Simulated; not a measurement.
`CBC` + `NC=[Se]` → `CBNC=[Se]` + CH₄ at 298.15 K and 1 bar (ligand exchange at a B–C bond).

Computed with an electronic-structure code on PBE0-D4/def2-TZVP structures; ΔE is electronic, products minus reactants. CCSD(T)/CBS is the MP2 limit (def2-TZVPP, def2-QZVPP) plus CCSD(T) − MP2 in def2-TZVPP, frozen cores. This one scheme is used for every species. For Se outer-core shells are correlated without core-valence functions, which leaves a few kJ/mol of doubt a bond. Scalar relativity is left out up to krypton. One conformer a species, not always the lowest.

```
    species  CCSD(T)/CBS energy (Eh)  H − E (kJ/mol)  S (J/(mol·K))
      `CBC`               -105.11307           238.0          286.3
  `NC=[Se]`              -2495.24969           126.5          277.0
`CBNC=[Se]`              -2559.94708           240.6          345.3
        CH₄                -40.46206           127.4          186.2
```

H − E and S are ideal-gas, rigid-rotor, harmonic terms from PBE0-D4/def2-TZVP, for one conformer and one mirror image of each species. 1 Eh = 2625.50 kJ/mol, R = 8.31446 J/(mol·K).

Task: By hand: ΔE, ΔH, ΔS and ΔG.

Result: ΔE = (-2559.94708) + (-40.46206) − (-105.11307) − (-2495.24969) = -0.04638 Eh = -121.8 kJ/mol. Δ(H − E) = 240.6 + 127.4 − 238.0 − 126.5 = 3.5, so ΔH = -118.3 kJ/mol. ΔS = 345.3 + 186.2 − 286.3 − 277.0 = -31.8 J/(mol·K). ΔG = -118.3 − 298.15 × (-31.8)/1000 = -108.8 kJ/mol.

Task: By hand: the equilibrium constant, and the temperature at which ΔG would vanish if ΔH and ΔS stayed fixed.

Result: log₁₀ K = −ΔG/(RT ln 10) = 19.1. ΔG = 0 at ΔH/ΔS = 3720 K, far beyond where these terms or the molecules hold.

ΔH outweighs TΔS. A doubt of 5 kJ/mol in ΔE shifts log₁₀ K by 0.9 here. Other conformers and mirror images would add mixing entropy, several J/(mol·K) or more a flexible species. These are equilibria of isolated gas molecules and say nothing of rates. Largest T1 diagnostic: 0.017 (customary marks: 0.02 for closed shells, 0.045 for open ones).

Wall times of runs on species here (5 to 11 atoms): PBE0-D4/def2-TZVPP single point (4 runs), 0.25 to 3 s each on 2 to 4 threads; CCSD(T)/def2-QZVPP single point, 4.8 s on 2 threads; PBE0-D4/def2-TZVP relaxation (4 runs), 0.85 to 37 s each on 2 to 4 threads; MP2/def2-QZVPP single point (3 runs), 12 to 31 s each on 2 to 4 threads; CCSD(T)/def2-TZVPP single point (4 runs), 0.55 s to 3.7 min each on 2 to 4 threads; PBE0-D4/def2-TZVP vibrational analysis (4 runs), 1.7 s to 7.5 min each on 2 to 4 threads. They ran on Arm Neoverse V1 or Arm Neoverse V2 (where recorded). Some hosts were shared, and the program was a development build.
